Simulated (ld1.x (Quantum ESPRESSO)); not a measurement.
# Cutoff test, polonium (Po), RRKJ

Po, norm-conserving RRKJ (Kleinman–Bylander form), made with ld1.x (Quantum ESPRESSO) 7.5 (PBEsol, scalar-relativistic). Core [Kr] 4d10 4f14, reference 5s2 5p6 5d10 6s2 6p2 (charge +2). Waves: 5p (bound): rc 1.55 bohr; 5d (bound): rc 1.05 bohr; 5s (bound): rc 0.80 bohr. Local part: the s channel. Core correction: a·sin(br)/r model core inside 0.55 bohr. rho0 = 0.001.

Occupied shells without a wave of their own: 6p, 6s. They enter only through the test configuration that unscreens the potential, and ld1.x also counts them in the model core charge.

The pseudo-atom Hamiltonian at the reference potential is diagonalised in spherical Bessel functions j_l(qr) that vanish at 20 bohr, with q² up to the cutoff. All-electron valence levels (Ry): 5p -9.1528, 6p -1.5594, 5d -3.7835, 5s -13.9881, 6s -2.5042.

Problem. How do the lowest levels (Ry) of each channel move with the cutoff, and are there ghosts?

Solution.

```json
{"cutoff (Ry)": "8", "p #1": "-5.6345", "p #2": "-1.0319", "p #3": "-0.4124", "d #1": "-1.6080", "d #2": "-0.4758", "s #1": "-11.2644", "s #2": "-1.9290", "s #3": "-0.6444", "f #1": "-0.3453", "f #2": "-0.1905", "Σ f·Δε (mRy)": "50670.7"}
{"cutoff (Ry)": "25", "p #1": "-8.9783", "p #2": "-1.5460", "p #3": "-0.5414", "d #1": "-3.3154", "d #2": "-0.6475", "s #1": "-12.0291", "s #2": "-2.1453", "s #3": "-0.6985", "f #1": "-0.3727", "f #2": "-0.2061", "Σ f·Δε (mRy)": "10543.9"}
{"cutoff (Ry)": "50", "p #1": "-9.1527", "p #2": "-1.5789", "p #3": "-0.5489", "d #1": "-3.7018", "d #2": "-0.6849", "s #1": "-13.6904", "s #2": "-2.4581", "s #3": "-0.7636", "f #1": "-0.3946", "f #2": "-0.2178", "Σ f·Δε (mRy)": "1619.5"}
{"cutoff (Ry)": "100", "p #1": "-9.1529", "p #2": "-1.5949", "p #3": "-0.5536", "d #1": "-3.7560", "d #2": "-0.6894", "s #1": "-13.8697", "s #2": "-2.5213", "s #3": "-0.7778", "f #1": "-0.3976", "f #2": "-0.2193", "Σ f·Δε (mRy)": "559.5"}
{"cutoff (Ry)": "180", "p #1": "-9.1529", "p #2": "-1.5958", "p #3": "-0.5539", "d #1": "-3.7834", "d #2": "-0.6920", "s #1": "-13.9809", "s #2": "-2.5414", "s #3": "-0.7817", "f #1": "-0.3992", "f #2": "-0.2201", "Σ f·Δε (mRy)": "20.6"}
{"cutoff (Ry)": "400", "p #1": "-9.1529", "p #2": "-1.5962", "p #3": "-0.5540", "d #1": "-3.7837", "d #2": "-0.6920", "s #1": "-13.9882", "s #2": "-2.5426", "s #3": "-0.7820", "f #1": "-0.3993", "f #2": "-0.2201", "Σ f·Δε (mRy)": "0.0"}
```

Result: no extra level below or beside the all-electron valence levels (p, d, s, f tested); 10 mRy is reached at 260 Ry and 1 mRy at over 300 Ry.

The potential misses its own reference levels by up to 0.5 eV. ld1.x takes every shell without a wave as core, so the model core holds the 6p, 6s electrons as well and exchange and correlation see them twice. This cancels in the reference configuration, but the file is broken for other ones, and its errors say nothing about a proper core correction. Its largest configuration-test error is -755 meV.

The run behind this took 1.5 s of wall time on one thread (processor not recorded).
